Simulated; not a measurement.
Species: Nd LX. Configuration: 1s0.5 2s0.5 (fractional occupations, a model configuration). Calculated with a radial shooting solver on a logarithmic mesh with Libxc functionals: Dirac Kohn-Sham, LDA (Slater exchange, Perdew-Zunger correlation), spin-unpolarised, spherical densities, point nucleus.

Spin-orbit splittings of the eigenvalues, e(l+1/2) - e(l-1/2), with zeta = 2 splitting/(2l+1) and mean radii in bohr:

| shell | occ. | splitting (eV) | zeta (eV) | <r> j=l-1/2 | <r> j=l+1/2 |
|---|---|---|---|---|---|
| 2p | 0 | 657.2 | 438.1 | 0.07653 | 0.08220 |
| 3d | 0 | 58.31 | 23.32 | 0.1719 | 0.1747 |

Cost: the run behind this took 0.05 s of wall time on one thread (processor not recorded).
